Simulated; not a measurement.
`C[SiH](F)[SiH2]O` → `O[SiH2]F` + `C[SiH]` at 700 K and 1 bar (silylene formation by 1,1-elimination).

Gas-phase electronic energies from the program, PBE0-D4/def2-TZVP geometries. CCSD(T)/CBS adds triple-zeta CCSD(T) − MP2 to the extrapolated MP2 energy (def2 sets, frozen cores). This one scheme is used for every species. One conformer a species, not always the lowest.

```json
{"species": "`C[SiH](F)[SiH2]O`", "CCSD(T)/CBS energy (Eh)": "-795.50494", "H − E (kJ/mol)": "303.2", "S (J/(mol·K))": "523.9"}
{"species": "`O[SiH2]F`", "CCSD(T)/CBS energy (Eh)": "-465.96250", "H − E (kJ/mol)": "137.3", "S (J/(mol·K))": "346.2"}
{"species": "`C[SiH]`", "CCSD(T)/CBS energy (Eh)": "-329.46712", "H − E (kJ/mol)": "151.9", "S (J/(mol·K))": "322.2"}
```

H − E and S are ideal-gas, rigid-rotor, harmonic terms from PBE0-D4/def2-TZVP, for one conformer and one mirror image of each species. 1 Eh = 2625.50 kJ/mol, R = 8.31446 J/(mol·K).

Q: By hand: ΔE, ΔH, ΔS and ΔG.

A: ΔE = (-465.96250) + (-329.46712) − (-795.50494) = 0.07532 Eh = 197.8 kJ/mol. Δ(H − E) = 137.3 + 151.9 − 303.2 = -14.0, so ΔH = 183.8 kJ/mol. ΔS = 346.2 + 322.2 − 523.9 = 144.5 J/(mol·K). ΔG = 183.8 − 700 × (144.5)/1000 = 82.7 kJ/mol.

Q: By hand: the equilibrium constant, and the temperature at which ΔG would vanish if ΔH and ΔS stayed fixed.

A: log₁₀ K = −ΔG/(RT ln 10) = -6.2. ΔG = 0 at ΔH/ΔS = 1272 K.

The number of gas molecules changes by +1, which sets the sign of ΔS. A doubt of 5 kJ/mol in ΔE shifts log₁₀ K by 0.4 here. Other conformers and mirror images would add mixing entropy, several J/(mol·K) or more a flexible species. Modes under 60 cm⁻¹, often nearly free rotors, make the harmonic entropy too high. These are equilibria of isolated gas molecules and say nothing of rates. Largest T1 diagnostic: 0.012 (customary marks: 0.02 for closed shells, 0.045 for open ones).

Wall times of runs on species here (6 to 12 atoms): PBE0-D4/def2-TZVP relaxation (3 runs), 9 to 82 s each; PBE0-D4/def2-TZVP vibrational analysis (3 runs), 24 s to 11 min each. They ran on 2 to 4 threads (processor not recorded). The program was a development build.
